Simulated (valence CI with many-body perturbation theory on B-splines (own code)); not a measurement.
**Valence orbitals of Pa XLI**

Calculated by relativistic CI+MBPT: five valence electrons over a frozen Dirac-Fock core [Kr] 4d10, radial functions for each j: 7 s, 7 p, 7 d, 7 f, 4 g, 2 h, with the one-electron correlation potential Σ1, the two-electron term Σ2, the three-electron term Σ3, Breit, model QED; selected CI, second order for the rest, scaled by the run's own slope (own B-spline code, finite nucleus).

No measured spectrum was set against this ion. As an estimate, large intervals hold to a few tenths of a per cent, small ones and those within an open d or f shell to about a per cent. Among the levels kept, up to 950 cm⁻¹ of a level comes from second order outside the variational space, and about a tenth of that is noise between levels of different J, which matters for small intervals. Only levels of the ground parity were solved; by the run's estimate the other parity begins above the list, which can be wrong where configurations are misplaced.

These are the spectroscopic orbitals of the CI (the correlating ones are not listed), shaped by the core and the other valence electrons. h is the expectation value of the core's Dirac-Fock operator, without the valence repulsion; Σ1 is computed up to l = 3 at one energy for each symmetry, that of its lowest orbital but kept below the first core excitation, so for empty shells it is not the orbital's own correlation shift; Breit and QED include the response of the core.

```
Orbital  h (hartree)  Σ1 (cm⁻¹)  Breit (cm⁻¹)  QED (cm⁻¹)  ⟨r⟩ (bohr)
  5s1/2      -62.446     -20738          9941        7742      0.5700
  6s1/2      -39.747      -7101          4876        3844      0.8981
  7s1/2      -27.604      -3544          2782        2237       1.295
  5p1/2       -59.73     -19636         14890         751      0.5793
  6p1/2      -38.342      -7178          7748         399      0.9109
  7p1/2      -26.767      -3623          4425         234       1.317
  5p3/2          -56     -15149          7589        1165      0.6211
  6p3/2      -36.429      -6104          4079         632      0.9606
  7p3/2      -25.649      -3196          2712         376       1.376
  5d3/2      -51.817     -15178          5805        -387      0.6318
  6d3/2      -34.194      -6395          3251        -208      0.9847
  7d3/2      -24.314      -3421          1962        -123       1.414
  5d5/2       -51.06     -14253          3746       -80.4      0.6425
  6d5/2      -33.794      -6070          2079       -39.2      0.9973
  7d5/2      -24.075      -3259          1280       -21.9       1.429
  4f5/2      -77.958     -32223          4301       -1314      0.3127
  5f5/2      -46.234     -15024          1961        -403      0.6385
  4f7/2      -77.416     -31100           560        -922      0.3163
  5f7/2      -46.022     -14641           595        -266      0.6422
  5g7/2       -41.85                     -110        -142      0.6179
  5g9/2      -41.796                     -565       -95.3      0.6193
```

Among the shells of the start configuration 4f5, Σ1 is largest in size for 4f5/2, where it is 0.19 % of h.

Lowest root of each symmetry, sizes in configuration state functions:

```tsv
J	Parity	Roots	Reference	Variational	Second order	Change by selected CI (cm⁻¹)	Change by second order (cm⁻¹)
1/2	odd	10	47	26473	88768	-10840	-16
3/2	odd	21	88	26285	45663	-10687	-267
5/2	odd	27	114	25604	217671	-11148	-331
7/2	odd	30	125	24055	214128	-9904	-517
9/2	odd	29	121	23574	89602	-9798	-777
11/2	odd	26	106	23590	82450	-10130	-696
13/2	odd	20	81	23293	68567	-10062	-711
15/2	odd	16	59	24526	49526	-9998	-469
17/2	odd	9	36	24231	31272	-9525	-148
19/2	odd	5	20	24357	14376	-9612	-48
21/2	odd	3	9	21090	3951	-9539	-4
23/2	odd	1	3	10606	4077	-9458	-6
```

The calculation behind this needed 6 min (wall time) on one thread of Intel Xeon at 2.3 GHz. The host was shared with other jobs.
